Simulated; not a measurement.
Reactions of C3H9ClSi, SMILES `CC(C)[SiH2]Cl`.

Calculated with an electronic-structure code (gas phase, PBE0-D4/def2-TZVP geometries, no zero-point term in ΔE). CBS: MP2 limit from def2 TZ/QZ plus the TZ coupled-cluster correction, frozen cores. This one scheme is used for every species. Functionals use def2-TZVPP. B3LYP here is the variant with VWN-RPA as its local correlation; programs differ in this. For Ga, Ge outer-core shells are correlated without core-valence functions, which leaves a few kJ/mol of doubt a bond. Scalar relativity is left out up to krypton. One conformer a species, not always the lowest.

| reaction | r2SCAN-D4 (kJ/mol) | B3LYP-D4 (kJ/mol) | PBE0-D4 (kJ/mol) | CCSD/CBS(def2) (kJ/mol) |
| --- | --- | --- | --- | --- |
| `CC(C)[SiH2]Cl` + `F[Si](S)(Cl)Cl` → `F[Si](Cl)(Cl)S[SiH2]Cl` + `CCC` | -71 | -70 | -71 | -67 |
| `CC(C)[SiH2]Cl` + `N[SiH2]F` → `F[SiH2]N[SiH2]Cl` + `CCC` | -69 | -71 | -65 | -71 |
| `CC(C)[SiH2]Cl` + `C=N` → `C=N[SiH2]Cl` + `CCC` | -57 | -58 | -52 | -55 |
| `CC(C)[SiH2]Cl` + `C[CH](C)[GaH2]` → `C[CH](C)[GaH][CH](C)C` + `[SiH3]Cl` | 28 | 25 | 28 | 20 |
| `CC(C)[SiH2]Cl` + H₂ → `[SiH3]Cl` + `CCC` | -19 | -23 | -21 | -27 |
| `CC(C)[SiH2]Cl` + `CCS` → `CCSC(C)C` + `[SiH3]Cl` | 39 | 38 | 39 | 38 |
| `CC(C)[SiH2]Cl` + `NC[SiH3]` → `[SiH3]CN[SiH2]Cl` + `CCC` | -71 | -73 | -67 | -71 |
| `CC(C)[SiH2]Cl` + `CC[NH][GeH3]` → `CC[N]([GeH3])[SiH2]Cl` + `CCC` | -78 | -83 | -76 | -82 |

Q: Give the CCSD(T)/CBS values in the same order. (Best estimate.)

A: Computed: -68, -69, -53, 20, -20, 36, -70, -82 kJ/mol.

Largest T1 diagnostic: 0.012, for `C=N[SiH2]Cl`.

Wall times of runs on species here (2 to 22 atoms): PBE0-D4/def2-TZVPP single point (18 runs), 0.05 to 10 s each on 2 to 5 threads, plus one NVIDIA H100 GPU for 4 of the runs; PBE0-D4/def2-TZVP vibrational analysis (13 runs), 0.15 s to 3.6 min each on 2 to 4 threads, plus one NVIDIA H100 GPU for 2 of the runs. They ran on various AMD EPYC, Arm Neoverse and Intel Xeon processors (where recorded). Some hosts and some GPUs were shared, and the program was a development build.
